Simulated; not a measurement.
CH₄FISi₂, relaxed with RKS PBE-D4/def2-SVP from a rough embedded geometry. The force threshold is 0.03 eV/Å; the program also tests the step.

Charge 0, multiplicity 1. I: def2 effective core potential. The bonds changed during the relaxation, so this is another structure than the one it started from.

Start:

```xyz
9

F    -0.567    0.213    2.167
C    -0.106    0.473    0.856
Si    1.153   -0.643    0.350
Si   -1.203    0.309   -0.475
I    -0.596    1.456   -2.541
H     0.266    1.505    0.914
H     2.004   -0.238   -0.835
H     0.886   -2.075    0.311
H    -1.836   -1.000   -0.746
```

| step | energy (eV) | largest force (eV/Å) | largest move (Å) |
| --- | --- | --- | --- |
| 1 | -27652.7288 | 5.228 | 0.000 |
| 2 | -27653.2631 | 2.797 | 0.195 |
| 3 | -27653.4323 | 0.663 | 0.196 |
| 4 | -27653.4721 | 0.250 | 0.066 |
| 5 | -27653.4863 | 0.546 | 0.188 |
| 6 | -27653.5175 | 0.255 | 0.149 |
| 7 | -27653.5613 | 0.575 | 0.198 |
| 8 | -27653.6843 | 1.038 | 0.196 |
| 9 | -27653.9696 | 1.077 | 0.195 |
| 10 | -27654.1623 | 1.011 | 0.200 |
| 11 | -27654.2316 | 0.437 | 0.122 |
| 12 | -27654.2452 | 0.198 | 0.041 |
| 13 | -27654.2478 | 0.086 | 0.018 |
| 14 | -27654.2492 | 0.056 | 0.018 |
| 15 | -27654.2498 | 0.010 | 0.014 |

End:

```xyz
9

F    -0.551    0.243    2.149
C    -0.158    0.615    0.858
Si    0.662   -0.830   -0.052
Si   -1.660    0.403   -0.408
I    -0.568    1.791   -2.251
H     0.364    1.593    0.854
H     1.727   -0.579   -1.069
H     0.846   -2.049    0.800
H    -0.662   -1.186   -0.882
```

It took 20 s on 4 threads of an Arm Neoverse V2 on a shared host, with 0.17 GiB of host memory at the peak.
